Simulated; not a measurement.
Values are calculated unless marked as measured or tabulated.
Problem. Coulomb parameter of the 4d shell of neutral zirconium in the model configuration [Kr] 4d0.5 5s2 5p1.5, as a second difference U = [E(n + 0.25) + E(n - 0.25) - 2 E(n)] / (0.25)^2 with all orbitals relaxed. "Bare": the charge of the atom changes with n. "Screened": the 5p shell takes up the change at fixed total charge, which measures U(4d,4d) + U(5p,5p) - 2 U(4d,5p). Level of theory: Dirac Kohn-Sham, BLYP, spin-unpolarised, spherical densities, finite nucleus; open shells are shared between the two j in proportion to 2j + 1; Fermi nuclear charge, rms radius 4.2694 fm (a radial shooting solver on a logarithmic mesh with Libxc functionals). Estimate both.

Solution. U(bare) = 8.207 eV, U(screened by 5p) = 2.131 eV, against the Slater integral F0(4d,4d) = 12.391 eV with frozen orbitals. The step up makes a negative ion, whose loosely bound charge lowers the bare value.

Run times: 5 timed runs behind this took 0.14 to 0.15 s of wall time each (median 0.14 s), on one thread (processor not recorded).
